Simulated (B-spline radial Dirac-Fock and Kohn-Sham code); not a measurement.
**Po⁴²⁺: scattering cross sections and density moments**

System: polonium as Po⁴²⁺, [Kr] 4d6.

Input file task.json (cfg lists n, l and occupation; rrms is the nuclear radius in fm):

```json
{"items": [{
  "Z": 84,
  "q": 42,
  "cfg": [[1, 0, 2], [2, 0, 2], [2, 1, 6], [3, 0, 2], [3, 1, 6], [3, 2, 10], [4, 0, 2], [4, 1, 6], [4, 2, 6]],
  "A": 209,
  "rrms": 5.5628,
  "do": ["scatter"],
  "s": [0.0, 0.05, 0.1, 0.15, 0.2, 0.25, 0.3, 0.35, 0.4, 0.45, 0.5, 0.6, 0.7, 0.8, 0.9, 1.0, 1.1, 1.2, 1.4, 1.6, 1.8, 2.0, 2.5, 3.0, 3.5, 4.0, 5.0, 6.0],
  "pz": [0, 0.1, 0.2, 0.3, 0.4, 0.5, 0.6, 0.8, 1.0, 1.2, 1.4, 1.6, 1.8, 2.0, 2.5, 3.0, 4.0, 5.0, 7.0, 10.0, 15.0, 20.0, 30.0, 40.0, 60.0, 100.0],
  "hv_scatter": [2000, 17479.3, 20000, 30000, 50000, 100000, 200000, 1000000]
}]}
```

Launch: `python xray_run.py task.json out`

Level of theory: relativistic Hartree-Fock (Dirac-Fock) wave functions, averaged over the configuration; an atomic code on a B-spline grid.

```
Sum of ⟨r⟩                          : 8.340 bohr
Sum of ⟨r²⟩                         : 2.565 bohr²
Sum of ⟨1/r⟩                        : 601.55 per bohr
Langevin diamagnetic susceptibility : -2.03 × 10⁻⁶ cm³/mol
Lamb shielding (α²/3)Σ⟨1/r⟩         : 10680 ppm
```

Coherent scattering is the Thomson cross section weighted by f₀², without anomalous dispersion; incoherent scattering is Klein-Nishina weighted by S. The Lamb formula is the non-relativistic shielding expression. Electron correlation is left out. A dash stands where the photon energy is too low for the approximation behind that column; near and below the binding energies the other columns are rough too.

```
hν (keV)  coherent (b)  incoherent (b)  incoherent per electron (b)
       2          1160               –                            –
 17.4793         623.7           5.558                        0.132
      20         550.7           6.434                        0.153
      30         359.0           9.248                        0.220
      50         185.6           12.46                        0.297
     100         64.39           15.04                        0.358
     200         19.63           14.73                        0.351
    1000        0.9703           8.696                        0.207
```

Incoherent scattering overtakes coherent scattering between 200 and 1000 keV.

Values without a named source are computed, but for edge energies of neutral atoms, which are taken from tables.
